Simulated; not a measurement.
The samarium ion Sm3+, configuration [Xe] 4f5.

Method: scalar-relativistic Kohn-Sham, AM05, spin-polarised, spherical densities, finite nucleus; open shells are filled with parallel spins first (spin-orbit coupling, left out, can overturn this in heavy ions); Fermi nuclear charge, rms radius 5.0819 fm; computed with a radial shooting solver on a logarithmic mesh with Libxc functionals.

Energy parts (Ry):
| part | energy |
|---|---|
| total | -20836.5354 |
| kinetic | 22266.1237 |
| electron-nucleus | -50604.3699 |
| Hartree | 7956.7632 |
| exchange-correlation | -455.0524 |

Orbitals (lengths in bohr, moments of r in powers of bohr; r(max) is where P^2 peaks):
orbital  occ.  eigenvalue (Ry)      <r^2>   r(max)
1s up       1        -3429.482  0.0007058  0.01450
1s down     1        -3429.482  0.0007058  0.01450
2s up       1        -562.4177    0.01112  0.08221
2s down     1        -562.4137    0.01112  0.08221
2p up       3        -502.1363   0.008924  0.06637
2p down     3        -502.1335   0.008924  0.06637
3s up       1        -125.0706    0.07446   0.2339
3s down     1        -124.9392    0.07435   0.2338
3p up       3        -106.2230    0.07453   0.2293
3p down     3        -106.0923    0.07440   0.2292
3d up       5        -80.64526    0.06288   0.1877
3d down     5        -80.54371    0.06273   0.1876
4s up       1        -26.78213     0.3781   0.5393
4s down     1        -26.47533     0.3780   0.5392
4p up       3        -20.57503     0.4266   0.5628
4p down     3        -20.26907     0.4266   0.5625
4d up       5        -11.86067     0.5173   0.5867
4d down     5        -11.55581     0.5186   0.5864
4f up       5         -2.49385      1.024   0.6043
4f down     0         -2.21974      1.115   0.6066
5s up       1         -5.29636      2.102    1.241
5s down     1         -5.12713      2.158    1.253
5p up       3         -3.72839      2.781    1.395
5p down     3         -3.60255      2.876    1.414
5d up       0         -1.81448      5.405    1.833
5d down     0         -1.75715      5.676    1.874
6s up       0         -1.60177      11.24    2.935
6s down     0         -1.57538      11.54    2.978

The highest occupied level is 4f up at -33.931 eV. The density falls to 0.001 e/bohr^3 at r = 3.30 bohr.

The calculation behind this took 0.67 s of wall time on one thread (processor not recorded).
